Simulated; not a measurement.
Reactions of C$_{3}$H$_{9}$NSi (`C=C[SiH2]CN`).

Gas-phase electronic energies from the program, PBE0-D4/def2-TZVP geometries. CCSD(T)/CBS is the MP2 limit (def2-TZVPP, def2-QZVPP) plus CCSD(T) − MP2 in def2-TZVPP, frozen cores. This one scheme is used for every species. Functionals use def2-TZVPP. B3LYP here is the variant with VWN-RPA as its local correlation; programs differ in this. Triplets are unrestricted, without spin–orbit coupling. Each species was taken in one conformer, which may not be the lowest. Close contacts that the SMILES don't draw, and that count in the energies: Cl···Al 2.53 Å in `[AlH2][SiH2][SiH2]Cl`.

```tsv
reaction	ωB97X-V (kJ/mol)	B2PLYP (kJ/mol)	PBE-D4 (kJ/mol)	B3LYP-D4 (kJ/mol)	CCSD(T)/CBS(def2) (kJ/mol)
`C=C[SiH2]CN` + NH₃ → `C=C[SiH2]N` + CH₃NH₂	-64	-68	-54	-64	-63
`C=C[SiH2]CN` + `[NH2][AlH2]` → `NC[SiH2][NH][AlH2]` + `C=C`	-58	-59	-48	-57	-60
`C=C[SiH2]CN` + H₂O → `C=C[SiH2]O` + CH₃NH₂	-108	-114	-94	-108	-104
`C=C[SiH2]CN` + `O[SiH3]` → `C=C[SiH2]O[SiH3]` + CH₃NH₂	-127	-131	-111	-131	-129
`C=C[SiH2]CN` → `C[Si]N(C)C`	-36	-37	-45	-40	-36
`C=C[SiH2]CN` + `[AlH2][SiH2][SiH2]Cl` → `NC[SiH2][AlH2]` + `C=C[SiH2][SiH2]Cl`	34	30	42	32	36
`C=C[SiH2]CN` → `C=C[SiH2]N` + `[CH2]` (triplet)	342	318	347	324	328
`C=C[SiH2]CN` + CH₃NH₂ → `CN[SiH2]CN` + `C=C`	-54	-53	-43	-53	-53
`C=C[SiH2]CN` → `C=NC[SiH2]C`	-28	-27	-28	-27	-21
`C=C[SiH2]CN` → `CC([SiH3])C=N`	-21	-16	-18	-15	-15
```

Largest T1 diagnostic: 0.014, for `C[Si]N(C)C`.

Wall-clock times of runs on species here (3 to 15 atoms): PBE-D4/def2-TZVPP single point (19 runs), 0.25 to 6 s each; PBE0-D4/def2-TZVP vibrational analysis (15 runs), 0.8 s to 6.5 min each. They ran on 2 to 4 threads of various AMD EPYC and Arm Neoverse processors (where recorded). Some hosts were shared, so the times are rough. The program was a development build.
